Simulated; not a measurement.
The numbers below are computed, except where a source is named.
All-electron atom: Rg in [Rn] 5f14 6d10 7s1 (a chosen configuration; the ground configuration is not known).

Code: a radial shooting solver on a logarithmic mesh with Libxc functionals. Model: Dirac Kohn-Sham, PBE, spin-unpolarised, spherical densities, finite nucleus; Fermi nuclear charge, rms radius 6.05 fm (estimated from 0.836 A^(1/3) + 0.57 fm).

Energy parts (eV):
| part | energy |
|---|---|
| total | -1257095.07 |
| kinetic | 1775741.53 |
| electron-nucleus | -3464372.86 |
| Hartree | 450322.10 |
| exchange-correlation | -18785.84 |

Orbitals (lengths in bohr, moments of r in powers of bohr; <r^-3> diverges for s and p1/2):
orbital  occ.  eigenvalue (eV)  <r^-3>  small-component weight
1s1/2       2        -186712.0       -                2.01e-01
2s1/2       2        -37754.80       -                4.95e-02
2p1/2       2        -36794.19       -                5.02e-02
2p3/2       4        -26495.29   71560                3.81e-02
3s1/2       2        -10079.55       -                1.74e-02
3p1/2       2        -9603.928       -                1.75e-02
3p3/2       4        -7120.267   19360                1.39e-02
3d3/2       4        -6367.424    3507                1.38e-02
3d5/2       6        -5937.956    2352                1.30e-02
4s1/2       2        -2855.482       -                6.76e-03
4p1/2       2        -2622.200       -                6.69e-03
4p3/2       4        -1917.696    5652                5.30e-03
4d3/2       4        -1552.809   999.4                5.07e-03
4d5/2       6        -1437.859   646.1                4.79e-03
4f5/2       6        -958.7030   175.2                4.43e-03
4f7/2       8        -925.0312   158.9                4.31e-03
5s1/2       2        -726.9441       -                2.54e-03
5p1/2       2        -623.1160       -                2.43e-03
5p3/2       4        -423.3692    1594                1.87e-03
5d3/2       4        -271.6525   253.5                1.63e-03
5d5/2       6        -243.2097   160.3                1.52e-03
6s1/2       2        -124.7342       -                7.35e-04
6p1/2       2         -88.0739       -                6.40e-04
5f5/2       6         -65.5155   31.43                1.08e-03
5f7/2       8         -59.6926   27.94                1.04e-03
6p3/2       4         -48.1560   293.5                4.21e-04
7s1/2       1          -8.3909       -                9.51e-05
6d3/2       4          -8.1692   25.98                2.18e-04
6d5/2       6          -5.4457   14.49                1.80e-04
7p1/2       0          -2.3586       -                4.65e-05

The highest occupied level is 6d5/2 at -5.446 eV. The density falls to 0.001 e/bohr^3 at r = 4.37 bohr. Summed over all electrons, <r^2> = 78.87 bohr^2, which gives a Langevin (diamagnetic) susceptibility term of -62.5 x 10^-6 cm^3/mol.

Time and hardware: the run behind this took 0.3 s of wall time on one thread (processor not recorded).
